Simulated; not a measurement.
Reactions of C2H8AlFSi, SMILES `[CH3][AlH][SiH2]CF`.

Calculated with an electronic-structure code (gas phase, PBE0-D4/def2-TZVP geometries, no zero-point term in ΔE). CBS: MP2 limit from def2 TZ/QZ plus the TZ coupled-cluster correction, frozen cores. This one scheme is used for every species. Functionals use def2-TZVPP. Elements past krypton have def2 core potentials. For Sn, Te outer-core shells are correlated without core-valence functions, which leaves a few kJ/mol of doubt a bond. Each species was taken in one conformer, which may not be the lowest. Close contacts that the SMILES don't draw, and that count in the energies: F···Al 2.06 Å in `[CH3][AlH][SiH2]CF`; F···Al 2.07 Å in `C[CH]([AlH2])[SiH2]F`; F···B 1.84 Å in `B[SiH2][SiH2]CF`.

```json
{"reaction": "`[CH3][AlH][SiH2]CF` + H₂S → `FC[SiH2]S` + `[CH3][AlH2]`", "CCSD(T)/CBS(def2) (kJ/mol)": "?"}
{"reaction": "`[CH3][AlH][SiH2]CF` + `F[SiH2][SiH2]S` → `FC[SiH2][SiH2]F` + `[CH3][AlH][SiH2]S`", "CCSD(T)/CBS(def2) (kJ/mol)": "24"}
{"reaction": "`[CH3][AlH][SiH2]CF` → `C[CH]([AlH2])[SiH2]F`", "CCSD(T)/CBS(def2) (kJ/mol)": "-193"}
{"reaction": "`[CH3][AlH][SiH2]CF` + `B[SiH2]C=O` → `B[SiH2][SiH2]CF` + `[CH3][AlH][CH]=O`", "CCSD(T)/CBS(def2) (kJ/mol)": "6"}
{"reaction": "`[CH3][AlH][SiH2]CF` + `BC(=C)S` → `B[C](=C)[AlH][CH3]` + `FC[SiH2]S`", "CCSD(T)/CBS(def2) (kJ/mol)": "?"}
{"reaction": "`[CH3][AlH][SiH2]CF` + `C=[CH][SnH3]` → `[CH3][AlH][SiH2][SnH3]` + `C=CCF`", "CCSD(T)/CBS(def2) (kJ/mol)": "-36"}
{"reaction": "`[CH3][AlH][SiH2]CF` + `BO` → `B[O][AlH][CH3]` + `FC[SiH3]`", "CCSD(T)/CBS(def2) (kJ/mol)": "-116"}
{"reaction": "`[CH3][AlH][SiH2]CF` → `CC[SiH](F)[AlH2]`", "CCSD(T)/CBS(def2) (kJ/mol)": "-160"}
{"reaction": "`[CH3][AlH][SiH2]CF` + `BCS` → `FC[SiH2]S` + `B[CH2][AlH][CH3]`", "CCSD(T)/CBS(def2) (kJ/mol)": "?"}
{"reaction": "`[CH3][AlH][SiH2]CF` + `O[SiH2][TeH]` → `O[SiH2][SiH2]CF` + `[CH3][AlH][TeH]`", "CCSD(T)/CBS(def2) (kJ/mol)": "-28"}
```

Problem. Fill in the missing values. (Estimate.)

Solution. The program gave: `[CH3][AlH][SiH2]CF` + H₂S → `FC[SiH2]S` + `[CH3][AlH2]`: -29.6 kJ/mol; `[CH3][AlH][SiH2]CF` + `BC(=C)S` → `B[C](=C)[AlH][CH3]` + `FC[SiH2]S`: -71.8 kJ/mol; `[CH3][AlH][SiH2]CF` + `BCS` → `FC[SiH2]S` + `B[CH2][AlH][CH3]`: -132.5 kJ/mol.

Largest T1 diagnostic: 0.016, for `B[SiH2]C=O`.

Wall times of runs on species here (3 to 13 atoms): PBE0-D4/def2-TZVPP single point (25 runs), 0.25 to 5.5 s each on 2 to 4 threads; PBE0-D4/def2-TZVP relaxation (25 runs), 0.6 s to 1.7 min each on 2 to 4 threads; CCSD(T)/def2-TZVPP single point (25 runs), 0.3 s to 4.9 min each on 2 to 4 threads, plus one NVIDIA H100 GPU for one of the runs; PBE0-D4/def2-TZVP vibrational analysis (19 runs), 2.9 s to 3.8 min each on 2 to 4 threads. They ran on various AMD EPYC and Arm Neoverse processors (where recorded). Some hosts and some GPUs were shared, and the program was a development build.
